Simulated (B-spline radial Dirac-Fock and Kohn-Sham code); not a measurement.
## Lr⁴⁹⁺: scattering cross sections and density moments

System: Lr⁴⁹⁺, configuration 1s2 2s2 2p6 3s2 3p6 3d10 4s2 4p6 4d10 4f8.

Level of theory: Dirac-Fock orbitals of the configuration average with a finite nucleus; an atomic code on a B-spline grid.

* Sum of ⟨r⟩: 9.702 bohr
* Sum of ⟨r²⟩: 2.556 bohr²
* Sum of ⟨1/r⟩: 895.03 per bohr
* Langevin diamagnetic susceptibility: -2.02 × 10⁻⁶ cm³/mol
* Lamb shielding (α²/3)Σ⟨1/r⟩: 15890 ppm

Coherent scattering is the Thomson cross section weighted by f₀², without anomalous dispersion; incoherent scattering is Klein-Nishina weighted by S. The Lamb formula is the non-relativistic shielding expression. Electron correlation is left out. A dash stands where the photon energy is too low for the impulse approximation behind that column.

```
hν (keV)  coherent (b)  incoherent (b)  incoherent per electron (b)
       1          1935               –                            –
       2          1922               –                            –
  8.0478          1687               –                            –
      10          1573               –                            –
 17.4793          1123               –                            –
      30         634.4           10.02                        0.186
     500         7.052           14.68                        0.272
    1000         1.911           11.11                        0.206
```

Incoherent scattering overtakes coherent scattering between 30 and 500 keV.

Values without a named source are computed, but for edge energies of neutral atoms, which are taken from tables.
